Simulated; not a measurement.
The gradient vanishes at this geometry of Ge3H7.

```xyz
10

Ge     2.1513     0.6011     0.1932
Ge     0.2619    -0.8231    -0.3355
Ge    -1.8044     0.1844     0.4361
H      3.5121     0.0365    -0.2700
H      1.9921     2.0397    -0.3443
H      0.1786    -1.0820    -1.8556
H      0.4717    -2.1815     0.3584
H     -3.0041    -0.7157     0.0976
H     -2.0066     1.5507    -0.2385
H     -1.7526     0.3897     1.9585
```
Charge 0, spin multiplicity 2.

Problem. A frequency calculation with PBE0/def2-TZVP, unrestricted follows. What does it show?

Solution. Minimum. Vibrational wavenumbers (cm⁻¹): 60, 63, 74, 240, 282, 308 (the lowest ones). At this point <S²> = 0.75.
